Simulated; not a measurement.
Someone proposes this structure and relaxes it. [Cl4HSi2]+ (intended: bonds 4 Cl–Si, 1 H–Si, 1 Si–Si), torsions set: Cl1-Si2-Si4-Cl5 = 60 deg.

```xyz
7

Cl     2.1249    -1.9295    -0.1437
Si     1.2873    -0.1661     0.0541
Cl     2.5163     1.3125     0.4435
Si    -1.1061     0.1076    -0.1532
Cl    -1.9580    -1.0154     1.2466
Cl    -1.4761     2.0507     0.0594
H     -1.3882    -0.3597    -1.5068
```
Charge +1, spin multiplicity 1.

What does the optimisation end at, by PBE0/def2-TZVP, restricted as run?

After 27 energy evaluations the energy has fallen by 0.045 eV and the intended bonds are there. The end point (C1): very flat minimum (lowest mode 6 cm⁻¹; its symmetry is not resolved). The set torsions now read 102°.

Final geometry:
```xyz
7

Cl     2.2505    -1.6624    -0.8116
Si     1.2442    -0.1904     0.0356
Cl     2.3073     1.0056     1.1886
Si    -1.1268     0.0991    -0.1936
Cl    -1.7647    -0.6127     1.5737
Cl    -1.3595     2.0717    -0.4466
H     -1.5509    -0.7108    -1.3461
```

Bonds are judged by distance (1.2 times the sum of covalent radii, 1.32 for bridging hydrogen, 1.5 where pieces are held stiffly; atoms across a flat four-ring of two O, N, S or halogen bridges, and doubly bridged s-block atoms, are not joined).
